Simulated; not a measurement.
**Loss of H2O: Au(OH)(OH2) → AuOH + H2O**

Species: Au(OH)(OH2), singlet; AuOH `[OH][Au]`, singlet; H2O (water) `O`, singlet. 

Shapes, held fixed at every level: PBE0-D4/def2-TZVP. Flexible molecules stand in one conformer, not always the lowest. Programs: an electronic-structure code. The zero-point and thermal change to 298 K, harmonic and unscaled (PBE0-D4/def2-TZVP), is -8.6 kJ/mol.

Estimate ΔH(298 K) of this reaction.

The highest level, CCSD(T)/def2-TZVPP, gives ΔH(298 K) = +110.2 kJ/mol; the levels span +105.1 to +126.4. The column of differences is taken from that level and isn't an error. No measured value is set beside it here. T1 is large for AuOH, so single-reference values are less sure there. For atoms past krypton def2 sets carry core potentials with scalar relativity. Correlated rows may include outer-core shells of Au, which these sets cover unevenly. Core time is wall time times threads, on shared x86 and Arm servers, and rough.

| level | kind | ΔH(298 K) (kJ/mol) | less CCSD(T)/def2-TZVPP | core time (sum over the molecules) |
| --- | --- | --- | --- | --- |
| PBE-D4/def2-TZVPP | GGA | +109.0 | -1.2 | 11 s |
| r2SCAN-D4/def2-TZVPP | meta-GGA | +117.4 | +7.2 | 21 s |
| BHLYP-D4/def2-TZVPP | global hybrid | +106.0 | -4.2 | 12 s |
| PBE0-D4/def2-TZVPP | global hybrid | +110.0 | -0.2 | 11 s |
| wB97M-V/def2-TZVPP | range-separated hybrid | +109.7 | -0.5 | 40 s |
| B2PLYP/def2-TZVPP | double hybrid | +105.1 | -5.1 | 19 s |
| MP2/def2-TZVPP | perturbation theory | +126.4 | +16.2 | – |
| CCSD(T)/def2-TZVPP | coupled cluster or CI | +110.2 | 0.0 | 4.6 min |

Timing: 24 timed runs behind this (inputs of 3 to 6 atoms) took 0.2 to 65 s of wall time each (median 2 s), on 2 to 4 threads (processor not recorded). For example: PBE-D4/def2-TZVPP single point (3 runs), 0.25 to 2.1 s each; BHLYP-D4/def2-TZVPP single point (3 runs), 0.25 to 2.1 s each; wB97M-V/def2-TZVPP single point (3 runs), 0.55 to 7.5 s each; PBE0-D4/def2-TZVP vibrational analysis (3 runs), 0.8 to 45 s each. The times give a sense of scale, and aren't a controlled comparison. The program was a development build.
